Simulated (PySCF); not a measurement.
Level of theory: ωB97X-D3(BJ)/def2-TZVP // B3LYP-D3(BJ)/def2-TZVP (PySCF 2.14.0).

```python
import json, numpy as np
from pyscf import gto, dft
from fastk import lowrank_exchange
atoms = """
O      0.653346    -2.607034     0.761200
Si     0.404094    -1.159373     0.330160
Si     2.145734     0.326450    -0.276925
Si    -1.788204    -0.274656     0.235205
O     -1.535306     1.277044    -0.292429
H      1.919563     0.772808    -1.672523
H      2.092922     1.506247     0.619316
H      3.456122    -0.349405    -0.159689
H     -2.633435    -1.052303    -0.705175
H     -2.432886    -0.309750     1.572011
H     -2.281950     1.869974    -0.411146
"""
def scf(charge, spin, dm0=None):
    mol = gto.M(atom=atoms, basis='def2-tzvp', ecp={}, charge=charge, spin=spin, verbose=4, max_memory=3780)
    mf = dft.KS(mol, xc='wb97x-d3bj').density_fit(auxbasis="def2-universal-jkfit")
    mf.grids.level = 3
    mf.conv_tol = 1e-8
    mf.max_cycle = 60
    mf.kernel(dm0)
    if not mf.converged:
        mf = mf.newton().run(mf.mo_coeff, mf.mo_occ).undo_soscf()
    return mf
mf = scf(0, 0)
lowrank_exchange(mf)  # same exchange matrices as the stock routine, built faster for response steps
e, occ = np.ravel(mf.mo_energy), np.ravel(mf.mo_occ)
ev = 27.211386245988
occupied, empty = np.sort(e[occ > 0]) * ev, np.sort(e[occ == 0]) * ev
print("highest occupied levels (eV):", np.round(occupied[-6:], 3))
print("lowest empty levels (eV):", np.round(empty[:6], 3))
res = dict(converged=bool(mf.converged), energy=mf.e_tot, dispersion=float(mf.get_dispersion()) if mf.do_disp() else 0.0, nlc=bool(mf.do_nlc()), nao=mf.mol.nao, cycles=mf.cycles,
           occupied=occupied[-8:].tolist(), empty=empty[:8].tolist(), dipole=mf.dip_moment().tolist(), s2=float(mf.spin_square()[0]),
           mulliken=mf.mulliken_pop(verbose=3)[1].tolist(), meta_lowdin=mf.mulliken_meta(verbose=3)[1].tolist())
mf.grids = dft.gen_grid.Grids(mf.mol).set(level=1).build()  # coarser grid for the response steps
for singlet, n in ((True, 6), (False, 3)):
    td = mf.TDA(); td.singlet = singlet; td.nstates = n; td.conv_tol = 1e-4; td.kernel(); td.analyze(verbose=3)
    res["singlets" if singlet else "triplets"] = dict(e=(td.e * ev).tolist(), converged=np.ravel(td.converged).tolist(), f=td.oscillator_strength().tolist() if singlet else None)
dm = mf.make_rdm1()
res["vertical"] = []
for charge, spin in [(1, 1)]:
    ion = scf(charge, spin, np.array([dm / 2, dm / 2]) if dm.ndim == 2 else dm.sum(0))
    res["vertical"].append(dict(charge=charge, spin=spin, energy=ion.e_tot, converged=bool(ion.converged), s2=float(ion.spin_square()[0]), homo=float(np.ravel(ion.mo_energy)[np.ravel(ion.mo_occ) > 0].max() * ev)))
json.dump(res, open("result.json", "w"))
```

Output (fastk is a local helper that only speeds up exchange builds; the second block of atomic charges is the meta-Löwdin one):

```
nuclear repulsion = 333.985321483378
number of shells = 85
number of NR pGTOs = 329
number of NR cGTOs = 209
basis = def2-tzvp
ecp = {}

******** <class 'pyscf.df.df_jk.DFRKS'> ********
method = DFRKS
initial guess = minao
damping factor = 0
level_shift factor = 0
DIIS = <class 'pyscf.scf.diis.CDIIS'>
diis_start_cycle = 1
diis_space = 8
diis_damp = 0
SCF conv_tol = 1e-08
SCF conv_tol_grad = None
SCF max_cycles = 60
direct_scf = False
XC library pyscf.dft.libxc version 7.1.2
    S. Lehtola, C. Steigemann, M. J. T. Oliveira, and M. A. L. Marques,  SoftwareX 7, 1–5 (2018)
XC functionals = wb97x-d3bj
    N. Mardirossian and M. Head-Gordon,  Phys. Chem. Chem. Phys. 16, 9904–9924 (2014)
radial grids:
    Treutler-Ahlrichs [JCP 102, 346 (1995); DOI:10.1063/1.469408] (M4) radial grids

becke partition: Becke, JCP 88, 2547 (1988); DOI:10.1063/1.454033
grids dens level: 3
symmetrized grids: False
small_rho_cutoff = 0
Initial guess from minao.
tot grids = 144552
******** <class 'pyscf.df.df.DF'> ********
auxbasis = def2-universal-jkfit
Create RSH-DF object <pyscf.df.df.DF object at 0xa81ce6f5990> for omega=0.3
******** <class 'pyscf.df.df.DF'> ********
auxbasis = auxmol.basis = def2-universal-jkfit
Calc dispersion correction with DFTD3.
Parameters: xc=wb97x, version=d3bj, atm=False
init E= -1022.67960589188
  HOMO = -0.269909722452127  LUMO = -0.0978869241868693  gap/eV = 4.68098
cycle= 1 E= -1022.46973884516  delta_E= 0.21  |g|= 1.19  |ddm|= 2.52
  HOMO = -0.137546894423329  LUMO = -0.00701411876161787  gap/eV = 3.55198
cycle= 2 E= -1021.86837370196  delta_E= 0.601  |g|= 2.09  |ddm|= 1.93
  HOMO = -0.352640606949068  LUMO = -0.0389019128326424  gap/eV = 8.53726
cycle= 3 E= -1022.75712276519  delta_E= -0.889  |g|= 0.252  |ddm|= 1.47
  HOMO = -0.339176744088437  LUMO = -0.0229644000464552  gap/eV = 8.60458
cycle= 4 E= -1022.76733516232  delta_E= -0.0102  |g|= 0.124  |ddm|= 0.177
  HOMO = -0.343329669431488  LUMO = -0.0159026766616428  gap/eV = 8.90974
cycle= 5 E= -1022.77002512207  delta_E= -0.00269  |g|= 0.0144  |ddm|= 0.0696
  HOMO = -0.345043307884026  LUMO = -0.0156210492915528  gap/eV = 8.96404
cycle= 6 E= -1022.77010796001  delta_E= -8.28e-05  |g|= 0.00393  |ddm|= 0.0189
  HOMO = -0.345408320818173  LUMO = -0.0157392232130424  gap/eV = 8.97075
cycle= 7 E= -1022.77011689179  delta_E= -8.93e-06  |g|= 0.000803  |ddm|= 0.00725
  HOMO = -0.345460857225399  LUMO = -0.0157681807286219  gap/eV = 8.97139
cycle= 8 E= -1022.77011756046  delta_E= -6.69e-07  |g|= 0.000257  |ddm|= 0.00199
  HOMO = -0.345467601848507  LUMO = -0.0157506176546532  gap/eV = 8.97206
cycle= 9 E= -1022.770117625  delta_E= -6.45e-08  |g|= 0.000125  |ddm|= 0.000556
  HOMO = -0.345480651569436  LUMO = -0.0157497663646037  gap/eV = 8.97243
cycle= 10 E= -1022.7701176344  delta_E= -9.4e-09  |g|= 4.42e-05  |ddm|= 0.00019
  HOMO = -0.345485621551843  LUMO = -0.0157502389416687  gap/eV = 8.97256
Extra cycle  E= -1022.77011763503  delta_E= -6.31e-10  |g|= 4.97e-05  |ddm|= 7.15e-05
converged SCF energy = -1022.77011763503
highest occupied levels (eV): [-12.839 -11.908 -11.851 -11.715 -11.185  -9.401]
lowest empty levels (eV): [-0.429  0.871  1.846  2.555  2.725  3.057]
Calc dispersion correction with DFTD3.
Parameters: xc=wb97x, version=d3bj, atm=False
Dipole moment(X, Y, Z, Debye): -2.03145,  4.23603, -1.13967
 ** Mulliken atomic charges  **
charge of    0O =     -0.49199
charge of    1Si =      0.47522
charge of    2Si =      0.02629
charge of    3Si =      0.27838
charge of    4O =     -0.53162
charge of    5H =     -0.00987
charge of    6H =     -0.01012
charge of    7H =      0.00057
charge of    8H =     -0.03016
charge of    9H =     -0.03062
charge of   10H =      0.32391
 ** Mulliken atomic charges  **
charge of    0O =     -0.77105
charge of    1Si =      0.74964
charge of    2Si =      0.22974
charge of    3Si =      0.64488
charge of    4O =     -0.76263
charge of    5H =     -0.07598
charge of    6H =     -0.07626
charge of    7H =     -0.07081
charge of    8H =     -0.11030
charge of    9H =     -0.11048
charge of   10H =      0.35327
tot grids = 44432

******** <class 'pyscf.tdscf.rks.TDA'> for <class 'pyscf.df.df_jk.DFRKS'> ********
nstates = 6 singlet
deg_eia_thresh = 1.000e-03
wfnsym = None
conv_tol = 0.0001
eigh lindep = 1e-12
eigh level_shift = 0
eigh max_cycle = 100

Excitation energies (eV)
[3.23659278 5.20797598 5.53557839 5.62871024 5.93218665 6.51912075]

** Singlet excitation energies and oscillator strengths **
Excited State   1:      3.23659 eV    383.07 nm  f=0.0000
Excited State   2:      5.20798 eV    238.07 nm  f=0.0145
Excited State   3:      5.53558 eV    223.98 nm  f=0.0064
Excited State   4:      5.62871 eV    220.27 nm  f=0.0000
Excited State   5:      5.93219 eV    209.00 nm  f=0.0449
Excited State   6:      6.51912 eV    190.19 nm  f=0.4688

******** <class 'pyscf.tdscf.rks.TDA'> for <class 'pyscf.df.df_jk.DFRKS'> ********
nstates = 3 triplet
deg_eia_thresh = 1.000e-03
wfnsym = None
conv_tol = 0.0001
eigh lindep = 1e-12
eigh level_shift = 0
eigh max_cycle = 100

Excitation energies (eV)
[2.7513069  3.98042212 4.77501607]

** Triplet excitation energies and oscillator strengths **
Excited State   1:      2.75131 eV    450.64 nm  f=0.0000
Excited State   2:      3.98042 eV    311.49 nm  f=0.0000
Excited State   3:      4.77502 eV    259.65 nm  f=0.0000

nuclear repulsion = 333.985321483378
number of shells = 85
number of NR pGTOs = 329
number of NR cGTOs = 209
basis = def2-tzvp
ecp = {}

******** <class 'pyscf.df.df_jk.DFUKS'> ********
method = DFUKS
initial guess = minao
damping factor = 0
level_shift factor = 0
DIIS = <class 'pyscf.scf.diis.CDIIS'>
diis_start_cycle = 1
diis_space = 8
diis_damp = 0
SCF conv_tol = 1e-08
SCF conv_tol_grad = None
SCF max_cycles = 60
direct_scf = False
number electrons alpha = 32  beta = 31
XC library pyscf.dft.libxc version 7.1.2
    S. Lehtola, C. Steigemann, M. J. T. Oliveira, and M. A. L. Marques,  SoftwareX 7, 1–5 (2018)
XC functionals = wb97x-d3bj
    N. Mardirossian and M. Head-Gordon,  Phys. Chem. Chem. Phys. 16, 9904–9924 (2014)
radial grids:
    Treutler-Ahlrichs [JCP 102, 346 (1995); DOI:10.1063/1.469408] (M4) radial grids

becke partition: Becke, JCP 88, 2547 (1988); DOI:10.1063/1.454033
grids dens level: 3
symmetrized grids: False
small_rho_cutoff = 0
tot grids = 144552
******** <class 'pyscf.df.df.DF'> ********
auxbasis = def2-universal-jkfit
Create RSH-DF object <pyscf.df.df.DF object at 0xa81a4b42b50> for omega=0.3
******** <class 'pyscf.df.df.DF'> ********
auxbasis = auxmol.basis = def2-universal-jkfit
Calc dispersion correction with DFTD3.
Parameters: xc=wb97x, version=d3bj, atm=False
init E= -1022.77011763503
  alpha nocc = 32  HOMO = -0.345479242860381  LUMO = -0.0157496960195008
  beta  nocc = 31  HOMO = -0.411030305404895  LUMO = -0.345479242860381

WARN: HOMO -0.345479242860381 >= LUMO -0.345479242860381

cycle= 1 E= -1022.38681113318  delta_E= 0.383  |g|= 0.259  |ddm|= 0.563
  alpha nocc = 32  HOMO = -0.609040720113351  LUMO = -0.278618237470809
  beta  nocc = 31  HOMO = -0.606913601334963  LUMO = -0.417403531953013
  HOMO = -0.606913601335  LUMO = -0.417403531953  gap/eV = 5.15683
cycle= 2 E= -1022.38990489777  delta_E= -0.00309  |g|= 0.345  |ddm|= 0.415
  alpha nocc = 32  HOMO = -0.603608963809325  LUMO = -0.245091306907398
  beta  nocc = 31  HOMO = -0.608692735884323  LUMO = -0.362890077017852
  HOMO = -0.603608963809  LUMO = -0.362890077018  gap/eV = 6.55029
cycle= 3 E= -1022.43049946351  delta_E= -0.0406  |g|= 0.0631  |ddm|= 0.158
  alpha nocc = 32  HOMO = -0.584315030282677  LUMO = -0.221043240832756
  beta  nocc = 31  HOMO = -0.600475966060174  LUMO = -0.337952905395653
  HOMO = -0.584315030283  LUMO = -0.337952905396  gap/eV = 6.70385
cycle= 4 E= -1022.43271600362  delta_E= -0.00222  |g|= 0.019  |ddm|= 0.0557
  alpha nocc = 32  HOMO = -0.584038569545612  LUMO = -0.219805221405522
  beta  nocc = 31  HOMO = -0.599446123657087  LUMO = -0.330579121973216
  HOMO = -0.584038569546  LUMO = -0.330579121973  gap/eV = 6.89698
cycle= 5 E= -1022.43339333697  delta_E= -0.000677  |g|= 0.0114  |ddm|= 0.0303
  alpha nocc = 32  HOMO = -0.585009102490929  LUMO = -0.220718668351282
  beta  nocc = 31  HOMO = -0.598205543079454  LUMO = -0.328553840211569
  HOMO = -0.585009102491  LUMO = -0.328553840212  gap/eV = 6.97850
cycle= 6 E= -1022.43381046402  delta_E= -0.000417  |g|= 0.00803  |ddm|= 0.0239
  alpha nocc = 32  HOMO = -0.585121111659576  LUMO = -0.221277594835016
  beta  nocc = 31  HOMO = -0.598300451533254  LUMO = -0.327576715662502
  HOMO = -0.58512111166  LUMO = -0.327576715663  gap/eV = 7.00814
cycle= 7 E= -1022.43405543054  delta_E= -0.000245  |g|= 0.00559  |ddm|= 0.0191
  alpha nocc = 32  HOMO = -0.584860483413059  LUMO = -0.221830066114123
  beta  nocc = 31  HOMO = -0.59718866368284  LUMO = -0.326647696036616
  HOMO = -0.584860483413  LUMO = -0.326647696037  gap/eV = 7.02633
cycle= 8 E= -1022.43421834782  delta_E= -0.000163  |g|= 0.00296  |ddm|= 0.0198
  alpha nocc = 32  HOMO = -0.584256477707901  LUMO = -0.222126861469164
  beta  nocc = 31  HOMO = -0.596737697702587  LUMO = -0.326077770568304
  HOMO = -0.584256477708  LUMO = -0.326077770568  gap/eV = 7.02540
cycle= 9 E= -1022.43428497829  delta_E= -6.66e-05  |g|= 0.00101  |ddm|= 0.0183
  alpha nocc = 32  HOMO = -0.584015551886053  LUMO = -0.222126969499712
  beta  nocc = 31  HOMO = -0.59656182661339  LUMO = -0.326188103852516
  HOMO = -0.584015551886  LUMO = -0.326188103853  gap/eV = 7.01584
cycle= 10 E= -1022.43428961972  delta_E= -4.64e-06  |g|= 0.000353  |ddm|= 0.00468
  alpha nocc = 32  HOMO = -0.583935431186449  LUMO = -0.222097772275688
  beta  nocc = 31  HOMO = -0.596499335251041  LUMO = -0.32610451813342
  HOMO = -0.583935431186  LUMO = -0.326104518133  gap/eV = 7.01594
cycle= 11 E= -1022.43429013903  delta_E= -5.19e-07  |g|= 0.000169  |ddm|= 0.00133
  alpha nocc = 32  HOMO = -0.583931964207147  LUMO = -0.222090599825094
  beta  nocc = 31  HOMO = -0.596507577744268  LUMO = -0.326086744101843
  HOMO = -0.583931964207  LUMO = -0.326086744102  gap/eV = 7.01633
cycle= 12 E= -1022.43429023612  delta_E= -9.71e-08  |g|= 9.19e-05  |ddm|= 0.000398
  alpha nocc = 32  HOMO = -0.58393690204826  LUMO = -0.222110434258354
  beta  nocc = 31  HOMO = -0.596495872737159  LUMO = -0.326074405950109
  HOMO = -0.583936902048  LUMO = -0.32607440595  gap/eV = 7.01680
cycle= 13 E= -1022.43429027032  delta_E= -3.42e-08  |g|= 4.1e-05  |ddm|= 0.000397
  alpha nocc = 32  HOMO = -0.583932107004143  LUMO = -0.222103824114228
  beta  nocc = 31  HOMO = -0.596498102036509  LUMO = -0.326086590228826
  HOMO = -0.583932107004  LUMO = -0.326086590229  gap/eV = 7.01633
cycle= 14 E= -1022.43429027427  delta_E= -3.95e-09  |g|= 1.51e-05  |ddm|= 0.000145
  alpha nocc = 32  HOMO = -0.583934549693807  LUMO = -0.222107534985923
  beta  nocc = 31  HOMO = -0.596497156742947  LUMO = -0.326086985353655
  HOMO = -0.583934549694  LUMO = -0.326086985354  gap/eV = 7.01639
Extra cycle  E= -1022.43429027472  delta_E= -4.5e-10  |g|= 1.31e-05  |ddm|= 2.35e-05
converged SCF energy = -1022.43429027472  <S^2> = 0.76627782  2S+1 = 2.0162121
```

Cost: very roughly 3 core-minutes.
